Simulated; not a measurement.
Gas-phase electronic energies from the program, PBE0-D4/def2-TZVP geometries. CBS: MP2 limit from def2 TZ/QZ plus the TZ coupled-cluster correction, frozen cores. Functionals use def2-TZVPP. One conformer a species, not always the lowest.

Consider the redistribution: `C[SiH2][SiH2]F` + `O[SiH2][Si](F)(Cl)Cl` → `C[SiH](F)[SiH2]F` + `O[SiH2][SiH](Cl)Cl`.

```csv
level,ΔE (kJ/mol)
PBE-QIDH,12.7
CCSD/def2-SVP,14.6
CCSD/def2-TZVPP,12.7
CCSD(T)/def2-TZVPP,13.5
```

(1) What does CCSD(T)/CBS give? (Estimate.)

(2) What do rigid-rotor, harmonic-oscillator terms from PBE0-D4/def2-TZVP frequencies (298.15 K, 1 bar) make of the CCSD(T)/CBS value? (Estimate.)

Largest T1 diagnostic among the species: 0.012.

Results:

(1) Computed: +11.3 kJ/mol. The listed levels differ from it by 1.4, 3.3, 1.4, 2.2 kJ/mol.

(2) Computed: ΔZPE = +1.7 kJ/mol, ΔH = +12.3 kJ/mol, ΔS = 1 J/(mol·K), ΔG = +12.0 kJ/mol. Modes under 50 cm⁻¹ make the entropy rough.

At CCSD(T), def2-SVP lies +4.1 kJ/mol from the extrapolated value and def2-TZVPP +2.2 kJ/mol. Leaving LDA and LC-ωPBE aside and taking each functional with its dispersion term where it has one, the values, not all of them listed here, spread over 4.5 kJ/mol, from B2PLYP to B97M-V. LDA lies +3.3 kJ/mol from PBE without D4.

CCSD(T)/CBS has its own doubt, a few kJ/mol and more with outer-core shells, so smaller differences from it don't rank the levels.

Wall times of runs on species here (9 to 11 atoms): LC-wPBE/def2-TZVPP single point, 2.3 s; CCSD(T)/def2-SVP single point (4 runs), 2.7 to 7 s each; PBE0-D4/def2-TZVP relaxation (4 runs), 19 to 56 s each; CCSD(T)/def2-TZVPP single point (4 runs), 68 s to 4 min each. They ran on 4 threads of various AMD EPYC and Arm Neoverse processors (where recorded). Some hosts were shared with other jobs. The program was a development build.
